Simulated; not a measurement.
The gradient vanishes at this geometry of CH8OSi2 (point group C1).

```xyz
12

Si    -1.4901     0.4074     0.3518
O      0.0748    -1.7435    -0.3716
Si     1.6558     0.3669     0.1420
C      0.0243    -0.3198    -0.5184
H     -1.6776     1.8367    -0.0152
H     -1.3695     0.2830     1.8273
H     -2.6835    -0.3706    -0.0912
H     -0.7543    -2.1182    -0.6829
H      1.6383     1.8448    -0.0345
H      1.8029     0.0485     1.5851
H      2.8023    -0.2039    -0.6109
H     -0.0236    -0.0313    -1.5814
```
Charge 0, spin multiplicity 1.

Task: A frequency calculation with PBE0/def2-TZVP, restricted as run follows. What does it show?

Result: Minimum. Vibrational wavenumbers (cm⁻¹): 114, 146, 156, 229, 256, 292, 510, 547, 572, 672, 767, 818, 898, 931, 936, 938, 946, 948, 1049, 1072, 1237, 1336, 2197, 2218, 2227, 2232, 2234, 2241, 2980, 3833. Another start of this set ends 311.0 kJ/mol lower at this level (C[SiH2]O[SiH3]; Cs).
